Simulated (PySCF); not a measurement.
N2 (SMILES N#N), singlet, at a GFN2-xTB geometry, atoms displaced at random by about 0.08 Å a coordinate.

The PySCF input:
```python
from pyscf import gto, scf, dft

mol = gto.Mole()
mol.atom = '''
    N     0.09026485    0.12641149   -0.63010120
    N     0.03777134   -0.00717777    0.64453963
'''
mol.basis = 'def2-svp'
mol.verbose = 4
mol.build()

mf = dft.RKS(mol)
mf.xc = 'pbe'
mf.kernel()
g = mf.nuc_grad_method()
grad = g.kernel()
```

What does this run give for the nuclear repulsion energy, number of basis functions, Mulliken (on the basis functions themselves) charges in atom order, dipole moment, HOMO energy, total energy?


| Quantity | Result |
|---|---|
| nuclear repulsion energy | 20.2150 Eh |
| number of basis functions | 28 |
| Mulliken (on the basis functions themselves) charges in atom order | N1 0.00, N2 0.00 |
| dipole moment | 0.00 D |
| HOMO energy | -9.82 eV |
| total energy | -109.2676 Eh |
